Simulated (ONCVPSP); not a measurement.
# Which change was made? (Fr, ONCV)

ONCVPSP 4.0.1 input, shortened (lines: element, Z, core and valence counts, functional; n l f; lmax; l rc ep ncon nbas qcut; lloc lpopt rc5 dvloc0; l nproj debl; icmod fcfact rcfact), PBE, fully relativistic:

```
  Fr 87.00   13    3        4      upf
    1    0    2.00
    2    0    2.00
    2    1    6.00
    3    0    2.00
    3    1    6.00
    3    2   10.00
    4    0    2.00
    4    1    6.00
    4    2   10.00
    4    3   14.00
    5    0    2.00
    5    1    6.00
    5    2   10.00
    6    0    2.00
    6    1    6.00
    7    0    0.75
    2
    0    2.70    0.00    3    7    5.30
    1    3.60    0.00    4    9    3.50
    2    3.05    0.34    5    8    3.70
    4    5    2.30    4.00
    0    2    3.60
    1    2    3.90
    2    3    0.60
    3    1.75    1.65
```

Open shells are filled in proportion to 2j + 1.

In the d channel the program set the typed energies aside and used 0.050, 0.650, 1.250 Ha (j = l + 1/2; the other j can differ).

Cutoffs, loose and tight: the cutoffs (Ha) at which the residual kinetic energy of the hardest occupied pseudo-wave falls to 1 and 0.1 mHa per electron. They do not see the model core or the augmentation charge, which bear on the density cutoff. Test errors are all-electron minus pseudo excitation energies from the reference, over the configurations 6s2 6p6 7s1; 6s2 6p6 7s0; 6s2 6p6 7s0.5; 6s2 6p6 6d0.5 7s0.5; variants that change the core or the reference have their own tests.

The base gives: outcome: generated, projector energies reset by the program; cutoff, loose: 8.3 Ha; cutoff, tight: 10 Ha; bound ghosts: d5/2, d3/2; GHOST(+) flags above zero: s, d3/2; largest test error (meV): -2.4.

Q: After one change the result is: outcome: generated, projector energies reset by the program; cutoff, loose: 8.3 Ha; cutoff, tight: 10 Ha; bound ghosts: d5/2; GHOST(+) flags above zero: s, p3/2, d5/2, d3/2; largest test error (meV): -2.0. Which change was it?
A. d: rc 2.2; local potential polynomial inside 2.20 bohr (lpopt 5, dvloc0 4 Ha)
B. s: ncon 4, nbas 8
C. local potential polynomial inside 2.15 bohr (lpopt 5, dvloc0 0 Ha)
D. reference 6s2 6p6 7s1
E. s: qcut 3.9; p: qcut 2.6; d: qcut 2.7

A: C. The others give: reference 6s2 6p6 7s1 → outcome: generated; cutoff, loose: 8.3 Ha; cutoff, tight: 10 Ha; bound ghosts: d5/2, d3/2; GHOST(+) flags above zero: s, d5/2, d3/2; largest test error (meV): -35 | s: ncon 4, nbas 8 → outcome: generated, projector energies reset by the program; cutoff, loose: 8.2 Ha; cutoff, tight: 10 Ha; bound ghosts: s, d5/2, d3/2; GHOST(+) flags above zero: d3/2; largest test error (meV): -2.4 | s: qcut 3.9; p: qcut 2.6; d: qcut 2.7 → outcome: generated, projector energies reset by the program; cutoff, loose: 5.2 Ha; cutoff, tight: 12 Ha; bound ghosts: d5/2, d3/2; GHOST(+) flags above zero: p3/2, d5/2, p1/2, d3/2; largest test error (meV): -6.6 | d: rc 2.2; local potential polynomial inside 2.20 bohr (lpopt 5, dvloc0 4 Ha) → outcome: generated; cutoff, loose: 8.3 Ha; cutoff, tight: 10 Ha; bound ghosts: d5/2, d3/2; GHOST(+) flags above zero: d5/2, d3/2; largest test error (meV): -2.2.

Cost: 6 timed runs behind this took 11 s of wall time each, on one thread (processor not recorded).
